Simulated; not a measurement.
Consider the hydrogenolysis of the Al–N bond: `C[O][Al]([NH2])[SH]` + H₂ → `C[O][AlH][SH]` + NH₃.

Computed with an electronic-structure code on PBE0-D4/def2-TZVP structures; ΔE is electronic, products minus reactants. CCSD(T)/CBS adds triple-zeta CCSD(T) − MP2 to the extrapolated MP2 energy (def2 sets, frozen cores). This one scheme is used for every species. Functionals use def2-TZVPP. One conformer a species, not always the lowest.

| level | ΔE (kJ/mol) |
| --- | --- |
| BLYP-D4 | 66.7 |
| r2SCANh-D4 | 69.2 |
| r2SCAN0-D4 | 68.0 |
| HF/def2-SVP | 48.1 |
| CCSD(T)/def2-SVP | 57.0 |
| MP2/def2-TZVPP | 72.1 |
| MP2/def2-QZVPP | 73.5 |
| HF/CBS(def2) | 53.5 |

Problem. What does CCSD(T)/CBS give? (Estimate.)

Solution. The program gave: +67.0 kJ/mol. The listed levels differ from it by -0.3, 2.2, 1.0, -18.9, -10.0, 5.1, 6.5, -13.5 kJ/mol.

Problem. What do rigid-rotor, harmonic-oscillator terms from PBE0-D4/def2-TZVP frequencies (298.15 K, 1 bar) make of the CCSD(T)/CBS value? (Estimate.)

Solution. The program gave: ΔZPE = +15.0 kJ/mol, ΔH = +78.2 kJ/mol, ΔS = 18 J/(mol·K), ΔG = +72.8 kJ/mol. Modes under 50 cm⁻¹ make the entropy rough.

Largest T1 diagnostic among the species: 0.012.

In def2-TZVPP, CCSD(T) changes the Hartree–Fock value by +12.1 kJ/mol (the triples alone add +2.3 kJ/mol) and MP2 changes it by +19.3 kJ/mol. The D4 term adds +7.0 kJ/mol with B3LYP and +3.9 kJ/mol with PBE0; it sums over pairs of atoms, weighted by their polarisabilities, and B3LYP, whose exchange is more repulsive, gets the larger term. At CCSD(T), def2-SVP lies −10.0 kJ/mol from the extrapolated value and def2-TZVPP −2.1 kJ/mol.

CCSD(T)/CBS has its own doubt, a few kJ/mol and more with outer-core shells, so smaller differences from it don't rank the levels.

B3LYP here is the variant with VWN-RPA as its local correlation; programs differ in this.

Wall-clock times of runs on species here (2 to 11 atoms): BLYP-D4/def2-TZVPP single point (4 runs), 0.1 to 2.6 s each; r2SCAN0-D4/def2-TZVPP single point (4 runs), 0.15 to 6 s each; PBE0-D4/def2-TZVP relaxation (4 runs), 0.15 to 32 s each; PBE0-D4/def2-TZVP vibrational analysis (4 runs), 0.15 s to 2.5 min each. They ran on 2 to 4 threads of AMD EPYC 7R13 or Arm Neoverse V1 (where recorded). Some hosts were shared, so the times are rough. The program was a development build.
